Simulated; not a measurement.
Reactions of `CC(C)[O][Zn][Cl]`.

Gas-phase electronic energies from the program, PBE0-D4/def2-TZVP geometries. CCSD(T)/CBS is the MP2 limit (def2-TZVPP, def2-QZVPP) plus CCSD(T) − MP2 in def2-TZVPP, frozen cores. This one scheme is used for every species, atoms too. DFT in def2-TZVPP. Open shells (•) are unrestricted, without spin–orbit coupling. Spin–orbit coupling would lower the free atoms: a little for C, Cl, O. For Ge outer-core shells are correlated without core-valence functions, so the limit isn't a true one: a few kJ/mol of doubt a bond, and 10 to 20 or more in all where bonds break to atoms. Scalar relativity is left out up to krypton. One conformer a species, not always the lowest.

```json
{"reaction": "`CC(C)[O][Zn][Cl]` + `CC(=N)N` → `CNC(C)=N` + `CC[O][Zn][Cl]`", "PBE0-D4 (kcal/mol)": "9.3", "ωB97X-V (kcal/mol)": "9.0", "B2PLYP (kcal/mol)": "8.5", "ωB97M-V (kcal/mol)": "9.7", "CCSD(T)/CBS(def2) (kcal/mol)": "9.8"}
{"reaction": "`CC(C)[O][Zn][Cl]` → `CC[O][Zn][Cl]` + `[CH2]` (triplet)", "PBE0-D4 (kcal/mol)": "108.4", "ωB97X-V (kcal/mol)": "111.5", "B2PLYP (kcal/mol)": "105.8", "ωB97M-V (kcal/mol)": "109.9", "CCSD(T)/CBS(def2) (kcal/mol)": "109.4"}
{"reaction": "`CC(C)[O][Zn][Cl]` → 3 C• + Cl• + 7 H• + O• + Zn (atom)", "PBE0-D4 (kcal/mol)": "1138.5", "ωB97X-V (kcal/mol)": "1138.1", "B2PLYP (kcal/mol)": "1119.2", "ωB97M-V (kcal/mol)": "1136.3", "CCSD(T)/CBS(def2) (kcal/mol)": "1135.8"}
{"reaction": "`CC(C)[O][Zn][Cl]` + H–F → `CC(C)[O][Zn][F]` + HCl", "PBE0-D4 (kcal/mol)": "16.5", "ωB97X-V (kcal/mol)": "14.5", "B2PLYP (kcal/mol)": "14.3", "ωB97M-V (kcal/mol)": "15.3", "CCSD(T)/CBS(def2) (kcal/mol)": "16.1"}
{"reaction": "`CC(C)[O][Zn][Cl]` + `[OH][GeH2][SiH](O)O` → `CO[SiH](O)[GeH2][OH]` + `CC[O][Zn][Cl]`", "PBE0-D4 (kcal/mol)": "17.6", "ωB97X-V (kcal/mol)": "16.7", "B2PLYP (kcal/mol)": "16.1", "ωB97M-V (kcal/mol)": "17.7", "CCSD(T)/CBS(def2) (kcal/mol)": "18.3"}
{"reaction": "`CC(C)[O][Zn][Cl]` + `N=C=CO` → `COC=C=N` + `CC[O][Zn][Cl]`", "PBE0-D4 (kcal/mol)": "15.0", "ωB97X-V (kcal/mol)": "13.9", "B2PLYP (kcal/mol)": "13.1", "ωB97M-V (kcal/mol)": "14.7", "CCSD(T)/CBS(def2) (kcal/mol)": "15.5"}
{"reaction": "`CC(C)[O][Zn][Cl]` + H₂ → `CC[O][Zn][Cl]` + CH₄", "PBE0-D4 (kcal/mol)": "-11.5", "ωB97X-V (kcal/mol)": "-11.5", "B2PLYP (kcal/mol)": "-13.5", "ωB97M-V (kcal/mol)": "-11.3", "CCSD(T)/CBS(def2) (kcal/mol)": "-10.9"}
{"reaction": "`CC(C)[O][Zn][Cl]` + `[AlH2][SH]` → `C[S][AlH2]` + `CC[O][Zn][Cl]`", "PBE0-D4 (kcal/mol)": "9.3", "ωB97X-V (kcal/mol)": "9.8", "B2PLYP (kcal/mol)": "8.7", "ωB97M-V (kcal/mol)": "10.1", "CCSD(T)/CBS(def2) (kcal/mol)": "10.1"}
{"reaction": "`CC(C)[O][Zn][Cl]` → `CC(C)[O]`• + `[Cl][Zn]`•", "PBE0-D4 (kcal/mol)": "80.1", "ωB97X-V (kcal/mol)": "85.2", "B2PLYP (kcal/mol)": "82.5", "ωB97M-V (kcal/mol)": "84.5", "CCSD(T)/CBS(def2) (kcal/mol)": "90.1"}
```

Largest T1 diagnostic: 0.017, for Zn (atom).

Wall times of runs on species here (2 to 14 atoms): PBE0-D4/def2-TZVPP single point (18 runs), 0.05 to 11 s each on 2 to 4 threads, plus one NVIDIA H100 GPU for 3 of the runs; wB97X-V/def2-TZVPP single point (18 runs), 0.15 to 20 s each on 2 to 4 threads, plus one NVIDIA H100 GPU for 3 of the runs; wB97M-V/def2-TZVPP single point (18 runs), 0.15 to 26 s each on 2 to 4 threads, plus one NVIDIA H100 GPU for 3 of the runs; PBE0-D4/def2-TZVP vibrational analysis (14 runs), 0.15 s to 5.4 min each on 2 to 4 threads, plus one NVIDIA H100 GPU for one of the runs. They ran on various AMD EPYC and Arm Neoverse processors (where recorded). Some hosts and some GPUs were shared with other jobs. The program was a development build.
